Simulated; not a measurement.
Results of a calculation; reference values are marked as such.
Isoelectronic series with 66 electrons, each ion in its NIST ground configuration. Code: a radial shooting solver on a logarithmic mesh with Libxc functionals. Model: Dirac Kohn-Sham, PBE, spin-unpolarised, spherical densities, point nucleus; open shells are shared between the two j in proportion to 2j + 1. Total energies (hartree) and orbital eigenvalues (Ry):

Tm3+: configuration [Xe] 4f12; E (hartree) -13580.5134; 4f7/2 -2.58144; 4f5/2 -2.67506
Lu5+: configuration [Xe] 4f12; E (hartree) -14575.3458; 4f7/2 -5.90719; 4f5/2 -6.03185
Ta7+: configuration [Kr] 4d10 4f13 5s2 5p5; E (hartree) -15613.0831; 4f7/2 -9.39156; 4f5/2 -9.54666
Re9+: configuration [Kr] 4d10 4f14 5s2 5p4; E (hartree) -16695.3786; 4f7/2 -13.32091; 4f5/2 -13.51084
Ir11+: configuration [Kr] 4d10 4f14 5s2 5p4; E (hartree) -17822.6053; 4f7/2 -18.39029; 4f5/2 -18.62700
Au13+: configuration [Kr] 4d10 4f14 5s2 5p4; E (hartree) -18995.4070; 4f7/2 -24.04505; 4f5/2 -24.33548
Tl15+: configuration [Kr] 4d10 4f14 5s2 5p4; E (hartree) -20214.7861; 4f7/2 -30.26279; 4f5/2 -30.61451
Bi17+: configuration [Kr] 4d10 4f14 5s2 5p4; E (hartree) -21481.8540; 4f7/2 -37.02774; 4f5/2 -37.44897
At19+: configuration [Kr] 4d10 4f14 5s2 5p4; E (hartree) -22797.8386; 4f7/2 -44.32834; 4f5/2 -44.82799
Fr21+: configuration [Kr] 4d10 4f14 5s2 5p4; E (hartree) -24164.0941; 4f7/2 -52.15576; 4f5/2 -52.74343
Ac23+: configuration [Kr] 4d10 4f14 5s2 5p4; E (hartree) -25582.1160; 4f7/2 -60.50307; 4f5/2 -61.18910
Pa25+: configuration [Kr] 4d10 4f14 5s2 5p4; E (hartree) -27053.5579; 4f7/2 -69.36468; 4f5/2 -70.16014
Np27+: configuration [Kr] 4d10 4f14 5s2 5p4; E (hartree) -28580.2536; 4f7/2 -78.73594; 4f5/2 -79.65269

Timing: 13 timed runs behind this needed 0.14 to 3.7 s of wall time each (median 0.15 s), on one thread of AMD EPYC 7R43. The hosts were shared with other jobs, which can slow a run.
